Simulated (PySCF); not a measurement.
Calculation: PBE0-D3(BJ)/def2-TZVP (PySCF). All species are isolated molecules in the gas phase. One relaxed conformer stands for a flexible species; it need not be the lowest. Delta-SCF ions had no search for a lower state. Excitations are Tamm–Dancoff values on a coarser integration grid. The basis has no diffuse functions, so Rydberg states are missing or too high.

Reference species (SMILES): `CCC=[SiH2]` (C–C–C–Si torsion 119°) (neutral, multiplicity 1).

| Property | Result |
|---|---|
| T1 excitation (TDA) | 2.43 eV |
| vertical ionisation energy (Delta-SCF) | 8.11 eV |
| brightest of the four lowest singlets (TDA) | 5.26 eV |

Changed species: `C/C=[SiH]\C`.

Task: Predict the effect on the T1 excitation (TDA), vertical ionisation energy (Delta-SCF) and brightest of the four lowest singlets (TDA).

Result: the T1 excitation (TDA) goes up by 0.21 eV, to 2.64 eV; the vertical ionisation energy (Delta-SCF) falls by 0.39 eV, to 7.72 eV; the brightest of the four lowest singlets (TDA) increases by 0.18 eV, to 5.44 eV.
